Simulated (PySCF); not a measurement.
Method: TPSSh-D3(BJ)/def2-TZVP // B3LYP-D3(BJ)/def2-SVP (PySCF 2.14.0). Isolated molecules, 0 K electronic values unless said otherwise. Excitations are Tamm–Dancoff values on a coarser integration grid. The basis has no diffuse functions, so Rydberg states are missing or too high.

Reference species (SMILES): `Fc1ccccn1` (neutral, multiplicity 1).

```yaml
S1 oscillator strength: 0.004
S1 excitation (TDA): 5.15 eV
```

Changed species: `Fc1cnccc1`.

Predict the effect on the S1 oscillator strength and S1 excitation (TDA).

the S1 oscillator strength hardly moves; the S1 excitation (TDA) falls by 0.38 eV, to 4.77 eV.
